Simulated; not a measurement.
Np LXXVII, 17 electrons, occupied as [Ne] 3s2 3p5 (the NIST ground configuration). All-electron calculation, Dirac Kohn-Sham, PBEsol, spin-unpolarised, spherical densities, finite nucleus; open shells fill j = l - 1/2 first; Fermi nuclear charge, rms radius 5.7436 fm. Program: a radial shooting solver on a logarithmic mesh with Libxc functionals.

Normalised radial functions P(r) = r R(r) (large component), r in bohr:

r,2s1/2,3d3/2
0.001142,1.2964,0.0005
0.001267,1.3800,0.0006
0.001417,1.4731,0.0007
0.001572,1.5620,0.0009
0.001759,1.6598,0.0012
0.001952,1.7517,0.0015
0.002183,1.8507,0.0019
0.002422,1.9413,0.0024
0.002688,2.0292,0.0031
0.003006,2.1188,0.0039
0.003336,2.1951,0.0050
0.003731,2.2668,0.0065
0.00414,2.3208,0.0082
0.00463,2.3614,0.0107
0.005138,2.3790,0.0136
0.005701,2.3729,0.0173
0.006377,2.3350,0.0226
0.007075,2.2658,0.0288
0.007914,2.1488,0.0376
0.008781,1.9960,0.0480
0.009822,1.7786,0.0624
0.0109,1.5240,0.0796
0.01209,1.2159,0.1014
0.01353,0.8232,0.1312
0.01501,0.4032,0.1662
0.01679,-0.1040,0.2137
0.01863,-0.6186,0.2688
0.02083,-1.2069,0.3424
0.02312,-1.7692,0.4264
0.02565,-2.3281,0.5279
0.02869,-2.9009,0.6593
0.03184,-3.3800,0.8039
0.03561,-3.8094,0.9856
0.03951,-4.1026,1.1787
0.0442,-4.2813,1.4115
0.04904,-4.3060,1.6471
0.05441,-4.1903,1.8954
0.06086,-3.9169,2.1666
0.06753,-3.5441,2.4093
0.07554,-3.0484,2.6431
0.08382,-2.5388,2.8169
0.09375,-1.9825,2.9369
0.104,-1.4973,2.9693
0.1154,-1.0715,2.9141
0.1291,-0.6994,2.7518
0.1433,-0.4397,2.5109
0.1602,-0.2460,2.1725
0.1778,-0.1320,1.8109
0.1989,-0.0611,1.4057
0.2207,-0.0270,1.0474
0.2448,-0.0107,0.7327
0.2739,-0.0034,0.4610
0.3039,-0.0010,0.2764
0.3399,-0.0002,0.1444
0.3771,-0.0001,0.0714
0.4218,0.0000,0.0296
0.4681,0.0000,0.0115

2s1/2: eigenvalue -28887 eV, 1 radial node at r = 0.0164 bohr, <r> = 0.0552 bohr, 90 % of the charge inside 0.0872 bohr. 3d3/2 (empty): eigenvalue -9735.3 eV, 0 radial nodes, <r> = 0.121 bohr, 90 % of the charge inside 0.185 bohr.

The run behind this took 0.07 s on one thread (processor not recorded).
